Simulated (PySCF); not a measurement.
OZr, singlet, at a GFN2-xTB geometry (such geometries of metal compounds can be far from the true shape) (core potentials on Zr). M06-2X was parametrised for main-group chemistry, not for transition metals, and the solvent term here (-0.07 Ha) is implausibly large for a neutral diatomic in chloroform, so the results show what this setup returns, not reliable properties of ZrO.

The PySCF input:
```python
from pyscf import gto, scf, dft, solvent

mol = gto.Mole()
mol.atom = '''
    Zr   -0.00000000   -0.00000000   -0.29196757
    O     0.00000000    0.00000000    1.45983784
'''
mol.basis = 'def2-svpd'
mol.ecp = {'Zr': 'def2-svpd'}
mol.verbose = 3
mol.build()

mf = dft.RKS(mol)
mf.xc = 'm062x'
mf = mf.ddCOSMO()
mf.with_solvent.eps = 4.7113
mf.kernel()
mf.analyze()
```

Q: Predict the nuclear repulsion energy from PySCF with M062X/def2-SVPD, ddCOSMO(chloroform).

A: 28.9992 Eh

Q: What is the computed number of basis functions (M062X/def2-SVPD, ddCOSMO(chloroform))?

A: 57

Q: Estimate the HOMO-LUMO gap that M062X/def2-SVPD, ddCOSMO(chloroform) returns for this input.

A: 3.78 eV

Q: Estimate the HOMO energy that M062X/def2-SVPD, ddCOSMO(chloroform) returns for this input.

A: -3.68 eV

Q: Predict the total energy from M062X/def2-SVPD, ddCOSMO(chloroform).

A: -122.100535 Ha
